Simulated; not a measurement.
Steps of a relaxation of C4H4F6O (`FC(F)C(F)COC(F)(F)F`) with RKS PBE-D4/def2-SVP.

```sh
$ dft run in.yaml --threads 4 --pin off --events-out ev --progress --plain --max-ram 66560MiB --backend cuda --devices 0, --max-vram 37GiB
```

```yaml
crystal:
  periodic: [false, false, false]
  atoms:
    - {symbol: F, position_ang: [-1.679100, 0.651200, -1.933300]}
    - {symbol: C, position_ang: [-2.181300, 0.337300, -0.715300]}
    - {symbol: F, position_ang: [-2.528300, -0.976000, -0.801500]}
    - {symbol: C, position_ang: [-1.024700, 0.565700, 0.324400]}
    - {symbol: F, position_ang: [-0.897400, 1.890000, 0.474400]}
    - {symbol: C, position_ang: [0.217600, -0.066800, -0.102400]}
    - {symbol: O, position_ang: [1.138200, -0.092100, 1.017700]}
    - {symbol: C, position_ang: [2.416200, -0.580900, 0.632100]}
    - {symbol: F, position_ang: [2.938600, 0.207400, -0.257800]}
    - {symbol: F, position_ang: [3.181100, -0.625400, 1.743800]}
    - {symbol: F, position_ang: [2.242500, -1.849000, 0.176000]}
    - {symbol: H, position_ang: [-3.061600, 0.924000, -0.479700]}
    - {symbol: H, position_ang: [-1.467200, 0.182500, 1.280500]}
    - {symbol: H, position_ang: [0.025200, -1.101900, -0.415200]}
    - {symbol: H, position_ang: [0.658300, 0.483500, -0.914300]}
basis:
  gaussian: {orbitals: def2-SVP}
hamiltonian: {xc: pbe, dispersion: d4}
relax: {f_tol: 0.03, max_steps: 200}
```

Positions (Å) and forces (eV/Å) along the path, 6 of 6 steps:

```xyz
15
step=1 energy=-22521.7295 eV
F    -1.679    0.651   -1.933   -0.118    0.631   -0.702
C    -2.181    0.337   -0.715    1.822   -0.841   -0.062
F    -2.528   -0.976   -0.801   -0.128   -0.282    0.504
C    -1.025    0.566    0.324   -3.071   -0.909    0.324
F    -0.897    1.890    0.474    0.378    2.003    0.091
C     0.218   -0.067   -0.102    1.197   -1.193    1.178
O     1.138   -0.092    1.018    1.214   -0.315   -0.418
C     2.416   -0.581    0.632   -2.937   -0.394    2.588
F     2.939    0.207   -0.258    1.149    0.384   -1.297
F     3.181   -0.625    1.744   -0.251    0.077   -0.692
F     2.243   -1.849    0.176    0.774    0.263   -0.391
H    -3.062    0.924   -0.480   -0.742    0.679    0.142
H    -1.467    0.182    1.280    0.569   -0.381   -0.034
H     0.025   -1.102   -0.415   -0.178   -0.334   -0.255
H     0.658    0.483   -0.914    0.322    0.613   -0.976
15
step=2 energy=-22522.0576 eV
F    -1.710    0.683   -1.970    0.002    0.149    0.001
C    -2.165    0.341   -0.732    0.392   -0.123    0.298
F    -2.517   -0.976   -0.775    0.052   -0.085    0.145
C    -1.053    0.568    0.333   -1.190   -0.501   -0.127
F    -0.899    1.916    0.483    0.134    0.717    0.063
C     0.209   -0.085   -0.101    0.788   -0.373    0.444
O     1.135   -0.097    1.009    0.911   -0.394   -0.525
C     2.397   -0.579    0.651   -1.556   -0.265    1.501
F     2.970    0.190   -0.256    0.528    0.318   -0.762
F     3.155   -0.606    1.758   -0.196    0.103   -0.242
F     2.302   -1.849    0.177    0.198    0.216   -0.199
H    -3.057    0.942   -0.479   -0.232    0.229   -0.060
H    -1.424    0.147    1.302    0.136   -0.049   -0.187
H    -0.001   -1.122   -0.425   -0.064   -0.094   -0.062
H     0.637    0.477   -0.944    0.098    0.153   -0.289
15
step=3 energy=-22522.1533 eV
F    -1.737    0.705   -1.956   -0.027   -0.015   -0.091
C    -2.180    0.353   -0.715    0.061    0.057    0.109
F    -2.518   -0.970   -0.734   -0.040    0.001   -0.040
C    -1.064    0.561    0.315    0.005   -0.045    0.091
F    -0.892    1.925    0.486    0.022   -0.052    0.016
C     0.228   -0.101   -0.121   -0.093    0.096   -0.182
O     1.143   -0.110    0.983   -0.066   -0.014   -0.129
C     2.376   -0.576    0.675   -0.032   -0.170    0.266
F     2.998    0.180   -0.250    0.117    0.150   -0.174
F     3.109   -0.581    1.790   -0.017    0.041    0.023
F     2.336   -1.842    0.183   -0.013   -0.017   -0.029
H    -3.081    0.967   -0.472    0.075   -0.071   -0.007
H    -1.402    0.112    1.278    0.009    0.062    0.017
H     0.007   -1.140   -0.451    0.015    0.037    0.026
H     0.652    0.465   -0.981   -0.015   -0.060    0.102
15
step=4 energy=-22522.1588 eV
F    -1.747    0.704   -1.957    0.012   -0.021    0.019
C    -2.176    0.353   -0.710   -0.096    0.049    0.019
F    -2.524   -0.969   -0.732    0.009    0.006   -0.009
C    -1.060    0.558    0.317    0.061   -0.003   -0.055
F    -0.879    1.920    0.488   -0.007   -0.022    0.007
C     0.225   -0.102   -0.138   -0.067    0.024   -0.024
O     1.134   -0.114    0.968    0.049   -0.022   -0.025
C     2.372   -0.576    0.680    0.045   -0.051    0.054
F     3.007    0.184   -0.245    0.005    0.020   -0.002
F     3.090   -0.572    1.805   -0.022    0.018   -0.011
F     2.345   -1.842    0.188   -0.002    0.015    0.008
H    -3.073    0.966   -0.460    0.014   -0.016   -0.002
H    -1.389    0.114    1.283    0.003    0.010   -0.006
H     0.003   -1.140   -0.468    0.008    0.004   -0.001
H     0.651    0.466   -0.991   -0.012   -0.009    0.027
15
step=5 energy=-22522.1601 eV
F    -1.761    0.705   -1.957    0.001   -0.003    0.020
C    -2.185    0.356   -0.706   -0.015   -0.006   -0.018
F    -2.536   -0.965   -0.728    0.003    0.003    0.004
C    -1.058    0.555    0.311    0.024    0.014   -0.002
F    -0.874    1.917    0.485   -0.001   -0.002   -0.006
C     0.225   -0.105   -0.148    0.000   -0.003    0.025
O     1.134   -0.119    0.961   -0.001   -0.015   -0.026
C     2.377   -0.578    0.686    0.014    0.015   -0.038
F     3.017    0.185   -0.236   -0.022   -0.021    0.035
F     3.083   -0.566    1.817   -0.013    0.004   -0.002
F     2.359   -1.844    0.195    0.002    0.014    0.012
H    -3.077    0.971   -0.451   -0.001    0.007    0.007
H    -1.382    0.113    1.279   -0.003   -0.009   -0.003
H     0.004   -1.141   -0.481    0.004   -0.005   -0.002
H     0.652    0.466   -0.997    0.008    0.007   -0.007
15
step=6 energy=-22522.1604 eV
F    -1.769    0.704   -1.956   -0.004    0.002    0.001
C    -2.188    0.357   -0.704    0.010   -0.008   -0.006
F    -2.542   -0.963   -0.724   -0.001    0.002    0.003
C    -1.056    0.554    0.307   -0.013    0.010    0.002
F    -0.869    1.915    0.481    0.003   -0.003   -0.006
C     0.226   -0.107   -0.154    0.005    0.001    0.012
O     1.131   -0.124    0.956   -0.002   -0.010    0.006
C     2.376   -0.578    0.688    0.011    0.020   -0.027
F     3.019    0.188   -0.229   -0.009   -0.010    0.012
F     3.076   -0.563    1.824    0.001   -0.003    0.010
F     2.367   -1.844    0.197    0.001    0.000    0.003
H    -3.077    0.975   -0.443   -0.003    0.004    0.002
H    -1.376    0.112    1.277    0.002   -0.005    0.000
H     0.005   -1.143   -0.490   -0.003   -0.001   -0.004
H     0.655    0.466   -1.001    0.002    0.002   -0.008
```

It took 9.5 s on 4 threads of an AMD EPYC 7R13 on a shared host and a share of an NVIDIA H100 80 GB, with 0.8 GiB of host memory at the peak.
